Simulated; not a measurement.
Saddle point of C2H8BN, singlet (C₂H₈BN ([CH3][B]([CH3])[NH2]) → C₂H₅B ([CH2][B][CH3]) + NH₃ (still joined by a long B–N bond); bonds formed: N2–H4; bonds broken: C3–H4; bonds weakened to dative contacts: B1–N2), PBE0-D4/def2-TZVP structure:

B1  (-0.112, -0.046, -0.172)
N2  (0.937, -1.000, 0.501)
C3  (-1.427, -0.564, 0.199)
H4  (-0.185, -0.769, 1.109)
C5  (0.366, 1.355, -0.685)
H6  (1.073, -1.929, 0.131)
H7  (1.796, -0.597, 0.842)
H8  (-1.630, -1.612, 0.420)
H9  (-2.325, 0.043, 0.140)
H10  (1.013, 1.870, 0.033)
H11  (0.962, 1.231, -1.598)
H12  (-0.468, 2.017, -0.921)
(Å)

Energies are electronic, without zero-point energy. Barriers and step energies count from the start structure reached by relaxing down the imaginary mode; all methods use the PBE0-D4 structures, on which another method's saddle can fall below an end. Computed with an electronic-structure code (basis: def2-TZVPP, with def2-QZVPP for the basis limit); correlated methods freeze the cores. B3LYP uses VWN-RPA correlation. Extrapolation: Hartree–Fock as exp(−7.88 √X), correlation as X^−2.97.

```json
{"method": "SPW92", "barrier (kcal/mol)": "66.39", "step energy (kcal/mol)": "47.50"}
{"method": "PBE-D4", "barrier (kcal/mol)": "70.56", "step energy (kcal/mol)": "48.20"}
{"method": "BLYP-D4", "barrier (kcal/mol)": "74.25", "step energy (kcal/mol)": "48.83"}
{"method": "r2SCAN-D4", "barrier (kcal/mol)": "?", "step energy (kcal/mol)": "50.26"}
{"method": "B97M-V", "barrier (kcal/mol)": "77.69", "step energy (kcal/mol)": "50.88"}
{"method": "PBE0-D4", "barrier (kcal/mol)": "75.00", "step energy (kcal/mol)": "50.16"}
{"method": "B3LYP-D4", "barrier (kcal/mol)": "77.57", "step energy (kcal/mol)": "50.47"}
{"method": "r2SCAN0-D4", "barrier (kcal/mol)": "77.36", "step energy (kcal/mol)": "51.35"}
{"method": "BHLYP-D4", "barrier (kcal/mol)": "?", "step energy (kcal/mol)": "52.76"}
{"method": "CAM-B3LYP-D4", "barrier (kcal/mol)": "79.12", "step energy (kcal/mol)": "51.82"}
{"method": "wB97X-V", "barrier (kcal/mol)": "?", "step energy (kcal/mol)": "52.09"}
{"method": "wB97M-V", "barrier (kcal/mol)": "77.35", "step energy (kcal/mol)": "50.44"}
{"method": "B2PLYP", "barrier (kcal/mol)": "78.24", "step energy (kcal/mol)": "50.50"}
{"method": "PBE-QIDH", "barrier (kcal/mol)": "77.89", "step energy (kcal/mol)": "51.08"}
{"method": "RPA on PBE", "barrier (kcal/mol)": "77.67", "step energy (kcal/mol)": "48.99"}
{"method": "HF", "barrier (kcal/mol)": "92.46", "step energy (kcal/mol)": "55.72"}
{"method": "MP2", "barrier (kcal/mol)": "76.80", "step energy (kcal/mol)": "49.70"}
{"method": "CCSD", "barrier (kcal/mol)": "81.03", "step energy (kcal/mol)": "50.59"}
{"method": "CCSD(T)", "barrier (kcal/mol)": "78.34", "step energy (kcal/mol)": "49.31"}
```

(1) Fill in the withheld barriers. (Judge from chemistry; the value comes from the calculation.)

T1 diagnostic: at most 0.012.

Results:

(1) The calculation gives: r2SCAN-D4 74.60; wB97X-V 79.05; BHLYP-D4 83.01 kcal/mol. Each is the energy of the saddle less that of the start structure, by the same method.

For comparison, the barrier by CCSD(T) at an estimated basis limit (MP2 extrapolated from triple and quadruple zeta, plus CCSD(T) − MP2 in triple zeta) is 78.07 kcal/mol.

Labels in which every atom is bracketed show which atoms are joined, not bond orders.

For scale, one of the runs: CCSD(T)/def2-TZVPP, 236 basis functions, launched by `dft run in.yaml --threads 4 --pin off --events-out ev --progress --plain --max-ram 9574MiB`. Time: 98 s of wall clock on 4 CPU threads of an Intel Xeon; the host was shared. Peak host memory: 4.5 GiB.
